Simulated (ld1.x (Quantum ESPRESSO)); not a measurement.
How hard is this tantalum (Ta) PAW potential?

```json
{"Element": "Ta (Z = 73)", "Generator": "ld1.x (Quantum ESPRESSO) 7.5", "Type": "PAW", "Functional": "PBE", "Relativity": "scalar-relativistic", "Frozen core": "[Kr] 4d10", "Valence charge": "27", "Reference configuration": "4f14 5s2 5p6 5d3 6s2 6p0", "Partial waves": "5s (bound): rcut 1.40, rcutus 1.60 bohr; 6s (bound): rcut 1.40, rcutus 1.60 bohr; 5p (bound): rcut 1.70, rcutus 2.05 bohr; 6p (bound, empty): rcut 1.70, rcutus 2.05 bohr; 5d (bound): rcut 2.35, rcutus 3.10 bohr; 5d channel at 1.5 Ry: rcut 2.35, rcutus 3.10 bohr; 4f (bound): rcut 0.80, rcutus 0.95 bohr; 4f channel at -0.5 Ry: rcut 0.80, rcutus 0.95 bohr", "Local potential": "all-electron potential smoothed inside 2.60 bohr (lloc = -1)", "Core correction": "a·sin(br)/r model core, default radius (core density twice the valence density)", "Augmentation charge": "PSQ, inside the norm-conserving radii"}
```

The pseudo-atom Hamiltonian at the reference potential is diagonalised in spherical Bessel functions j_l(qr) that vanish at 20 bohr, with q² up to the cutoff. All-electron valence levels (Ry): 5s -5.3656, 6s -0.4000, 5p -2.8957, 6p -0.1022, 5d -0.2639, 4f -1.8157.

**Question.** How do the lowest levels (Ry) of each channel move with the cutoff, and are there ghosts?

**Answer.**

```json
{"cutoff (Ry)": "8", "s #1": "-5.0414", "s #2": "-0.3434", "p #1": "-2.7088", "p #2": "-0.0685", "p #3": "0.0567", "d #1": "-0.2575", "d #2": "0.0578", "f #1": "0.1067", "f #2": "0.2234", "Σ f·Δε (mRy)": "28816.5"}
{"cutoff (Ry)": "15", "s #1": "-5.3308", "s #2": "-0.3883", "p #1": "-2.8878", "p #2": "-0.0849", "p #3": "0.0520", "d #1": "-0.2637", "d #2": "0.0569", "f #1": "0.1066", "f #2": "0.2233", "Σ f·Δε (mRy)": "27054.6"}
{"cutoff (Ry)": "25", "s #1": "-5.3650", "s #2": "-0.3987", "p #1": "-2.8952", "p #2": "-0.0990", "p #3": "0.0486", "d #1": "-0.2639", "d #2": "0.0569", "f #1": "0.1066", "f #2": "0.2233", "Σ f·Δε (mRy)": "26920.8"}
{"cutoff (Ry)": "35", "s #1": "-5.3653", "s #2": "-0.3998", "p #1": "-2.8957", "p #2": "-0.1021", "p #3": "0.0478", "d #1": "-0.2639", "d #2": "0.0569", "f #1": "0.1066", "f #2": "0.2232", "Σ f·Δε (mRy)": "26915.1"}
{"cutoff (Ry)": "50", "s #1": "-5.3655", "s #2": "-0.4000", "p #1": "-2.8957", "p #2": "-0.1022", "p #3": "0.0478", "d #1": "-0.2639", "d #2": "0.0569", "f #1": "0.1066", "f #2": "0.2231", "Σ f·Δε (mRy)": "26913.8"}
{"cutoff (Ry)": "70", "s #1": "-5.3656", "s #2": "-0.4000", "p #1": "-2.8958", "p #2": "-0.1022", "p #3": "0.0478", "d #1": "-0.2639", "d #2": "0.0569", "f #1": "-0.2150", "f #2": "0.1067", "Σ f·Δε (mRy)": "22409.9"}
{"cutoff (Ry)": "100", "s #1": "-5.3656", "s #2": "-0.4000", "p #1": "-2.8958", "p #2": "-0.1022", "p #3": "0.0478", "d #1": "-0.2639", "d #2": "0.0569", "f #1": "-1.5808", "f #2": "0.1067", "Σ f·Δε (mRy)": "3289.2"}
{"cutoff (Ry)": "140", "s #1": "-5.3656", "s #2": "-0.4000", "p #1": "-2.8958", "p #2": "-0.1022", "p #3": "0.0478", "d #1": "-0.2639", "d #2": "0.0569", "f #1": "-1.8075", "f #2": "0.1067", "Σ f·Δε (mRy)": "116.1"}
{"cutoff (Ry)": "180", "s #1": "-5.3656", "s #2": "-0.4000", "p #1": "-2.8958", "p #2": "-0.1022", "p #3": "0.0478", "d #1": "-0.2639", "d #2": "0.0569", "f #1": "-1.8125", "f #2": "0.1067", "Σ f·Δε (mRy)": "45.6"}
{"cutoff (Ry)": "260", "s #1": "-5.3656", "s #2": "-0.4000", "p #1": "-2.8958", "p #2": "-0.1022", "p #3": "0.0478", "d #1": "-0.2639", "d #2": "0.0569", "f #1": "-1.8155", "f #2": "0.1067", "Σ f·Δε (mRy)": "4.2"}
{"cutoff (Ry)": "400", "s #1": "-5.3656", "s #2": "-0.4000", "p #1": "-2.8958", "p #2": "-0.1022", "p #3": "0.0478", "d #1": "-0.2639", "d #2": "0.0569", "f #1": "-1.8157", "f #2": "0.1067", "Σ f·Δε (mRy)": "0.0"}
```

Result: no extra level below or beside the all-electron valence levels (s, p, d, f tested); 10 mRy is reached at 230 Ry and 1 mRy at over 300 Ry.

Its largest configuration-test error is -440 meV.

Cost: the run behind this took 3 s (wall time) on one thread (processor not recorded).
